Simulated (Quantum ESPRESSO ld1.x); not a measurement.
Species: the californium ion Cf37+. Configuration: [Kr] 4d10 4f14 5s1. Method: scalar-relativistic Kohn-Sham, revPBE, spin-unpolarised, spherical densities, point nucleus; computed with ld1.x of Quantum ESPRESSO 7.5.

Unscreened Slater integrals over Kohn-Sham orbitals (cm^-1).

\begin{tabular}{lr}
integral & value \\ \hline
F0(5s,5s) & 365090 \\
F0(5s,4f) & 436430 \\
G3(5s,4f) & 50763 \\
F0(5s,4d) & 432680 \\
G2(5s,4d) & 53809 \\
F0(5s,4p) & 434870 \\
G1(5s,4p) & 44626 \\
F0(4f,4f) & 657370 \\
F2(4f,4f) & 345710 \\
F4(4f,4f) & 224930 \\
F6(4f,4f) & 164340 \\
F0(4f,4d) & 633850 \\
F2(4f,4d) & 316320 \\
F4(4f,4d) & 205420 \\
G1(4f,4d) & 335950 \\
G3(4f,4d) & 227660 \\
G5(4f,4d) & 166010 \\
F0(4f,4p) & 641570 \\
F2(4f,4p) & 324960 \\
G2(4f,4p) & 266680 \\
G4(4f,4p) & 192970 \\
F0(4d,4d) & 622150 \\
F2(4d,4d) & 317580 \\
F4(4d,4d) & 215230 \\
F0(4d,4p) & 628630 \\
F2(4d,4p) & 322790 \\
G1(4d,4p) & 405470 \\
G3(4d,4p) & 257760 \\
F0(4p,4p) & 636730 \\
F2(4p,4p) & 331980 \\
\end{tabular}

Run time: the calculation behind this took 0.75 s of wall time on one thread of Intel Xeon at 2.6 GHz. The host was shared, so the time is rough.
